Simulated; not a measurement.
Consider the redistribution: `CCOB(F)Cl` + `CC1C[SiH2]1` → `CCOB(C)Cl` + `FC1C[SiH2]1`.

Gas-phase electronic energies from the program, PBE0-D4/def2-TZVP geometries. CCSD(T)/CBS adds triple-zeta CCSD(T) − MP2 to the extrapolated MP2 energy (def2 sets, frozen cores). Each species was taken in one conformer, which may not be the lowest.

| species | CCSD(T)/CBS(def2) energy (Eh) |
| --- | --- |
| `CCOB(F)Cl` | -738.80871 |
| `CC1C[SiH2]1` | -408.00872 |
| `CCOB(C)Cl` | -678.82786 |
| `FC1C[SiH2]1` | -467.91941 |

Task: Work out ΔE.

Result: ΔE = (-678.82786) + (-467.91941) − (-738.80871) − (-408.00872) = 0.07016 Eh = +1.91 eV.

Largest T1 diagnostic among the species: 0.012.

From PBE to PBE0 (25 % exact exchange), in def2-TZVPP and without D4, ΔE moves by +0.08 eV.

Wall times of runs on species here: PBE0-D4/def2-TZVP vibrational analysis (3 runs), 2 to 3.8 min each. They ran on 2 to 4 threads of AMD EPYC 7B13 or Arm Neoverse V1. Shared hosts; development build.
